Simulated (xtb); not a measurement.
The xtb input:
```
$ xtb mol.xyz --gfn 2 --chrg 1 --alpb acetone --json

# file mol.xyz
8

N      1.14797274     0.20018934     0.03700286
C      0.00000738    -0.40400940     0.15397542
N     -1.14797868     0.12474531    -0.16084144
H      1.21954645     1.14751701    -0.31697552
H      2.01157036    -0.25676282     0.29638706
H      0.00002593    -1.41964718     0.54105366
H     -1.21958691     1.06736807    -0.52715794
H     -2.01155856    -0.38896122    -0.05028975
```

Predict the HOMO-LUMO gap from GFN2-xTB with ALPB(acetone) run with xtb 6.7.1.

5.32 eV

Predict the total energy from GFN2-xTB with ALPB(acetone).

-10.1950 Eh

Predict the partial charges in atom order from GFN2-xTB with ALPB(acetone).

N1 -0.19, C2 0.15, N3 -0.19, H4 0.27, H5 0.28, H6 0.14, H7 0.27, H8 0.28
